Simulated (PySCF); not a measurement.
**Heteronuclear NMR**

Numbering as in the mapped SMILES `[CH3:1][c:2]1[n:3][cH:4][n:5][n:6][c:7]1[CH3:8]` (H(Xn): hydrogen on atom n).

PySCF 2.14.0 with density-fitted response routines calculation with shielding tensors at PBE0/pcSseg-1 (GIAO) and structure optimised with GFN2-xTB; single conformer, in vacuum, one averaged value for each set of equivalent atoms, non-relativistic Hamiltonian.

What are the 15N shifts?

## Answers


| atoms | environment | σ (ppm) | δ (ppm) |
| --- | --- | --- | --- |
| N6 | pyridine-type ring nitrogen | -207.5 | 43.1 |
| N5 | pyridine-type ring nitrogen | -158.4 | -2.1 |
| N3 | pyridine-type ring nitrogen | -63.0 | -90.1 |

Shieldings were converted by a linear fit to measured shifts: 15N: δ = -148.07 − 0.921σ (rms 6.3 ppm, 71 shifts vs CH3NO2, solution or neat liquid). Occasional misses reach two or three times the rms, and more in compound classes unlike the fitted ones.

On a 300 MHz spectrometer 15N resonates near 30.4 MHz, so 1 ppm is 30.4 Hz.

Cost: the PBE0/pcSseg-1 NMR shielding run behind this (15 atoms in its input) took 28 s of wall time on one thread of Arm Neoverse V1, with a peak memory of 0.76 GiB. The host was shared with other jobs, which can slow a run.
